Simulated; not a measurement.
Two members of one family (Series CuX(CO)), computed with an electronic-structure code in the gas phase. The two geometries come from different levels. Binding counts from free atoms in the multiplicity of their measured ground term, without zero-point energy. Names give formal oxidation states. A dash marks a value that wasn't run or was left out as unsound. The structures are stationary points that may keep the symmetry of their start.

First: Cu(CO)H (singlet, charge 0, PBE0-D4/def2-TZVP geometry).

```xyz
4

Cu   -0.6638    0.4475   -0.1869
C     0.8261   -0.5535    0.2361
O     1.7335   -1.1656    0.4922
H    -1.8958    1.2717   -0.5414
```

```csv
level,HOMO (eV),LUMO (eV),gap (eV),vertical IE (eV),vertical triplet (eV),binding per atom (eV)
PBE-D4/def2-TZVP,-5.99,-3.24,2.74,9.47,3.61,3.99
r2SCAN-D4/def2-TZVP,-6.13,-3.08,3.05,9.39,3.40,3.87
PBE0-D4/def2-SVP,-6.71,-2.12,4.59,–,–,3.81
PBE0-D4/def2-TZVP,-6.94,-2.26,4.68,9.24,3.31,3.72
CAM-B3LYP-D4/def2-TZVP,-8.35,-1.11,7.24,–,–,3.77
```

Metal–donor distances: 1 × C 1.84 Å, 1 × H 1.52 Å.

Second: Cu(CO)(SH) (singlet, charge 0, r2SCAN-D4/def2-SVP geometry).

Cartesian coordinates in Å:
```
Cu -0.116 0.159 0.191
C -0.679 -1.510 0.501
O -1.031 -2.578 0.687
S 0.540 2.155 -0.156
H 1.286 1.774 -1.222
```

**Question.** What does the change do? Estimate second minus first.

**Answer.** 
```tsv
level	Δ HOMO (eV)	Δ LUMO (eV)	Δ gap (eV)	Δ vertical IE (eV)	Δ vertical triplet (eV)	Δ binding per atom (eV)
PBE-D4/def2-TZVP	0.44	-0.15	-0.60	-0.73	-0.19	0.09
r2SCAN-D4/def2-TZVP	0.38	-0.20	-0.58	-0.68	-0.03	0.10
PBE0-D4/def2-SVP	0.56	-0.24	-0.80	–	–	0.10
PBE0-D4/def2-TZVP	0.49	-0.26	-0.74	-0.62	0.10	0.12
CAM-B3LYP-D4/def2-TZVP	0.68	-0.31	-0.99	–	–	0.06
```

Metal–donor distances: 1 × C 1.79 Å, 1 × S 2.13 Å.

Timing: 24 timed runs behind this (inputs of 4 to 5 atoms) needed 0.55 to 23 s of wall time each (median 2.3 s), on 4 threads of Arm Neoverse V2. Of these: PBE0-D4/def2-SVP single point (2 runs, 4 to 5 atoms), 0.55 to 0.86 s each; PBE-D4/def2-TZVP single point (6 runs, 4 to 5 atoms), 0.6 to 4.7 s each; PBE0-D4/def2-TZVP relaxation (4 atoms), 3.9 s; r2SCAN-D4/def2-SVP relaxation (5 atoms), 11 s. The times give a sense of scale, and aren't a controlled comparison. The hosts were shared, so the times are rough. The program was a development build.
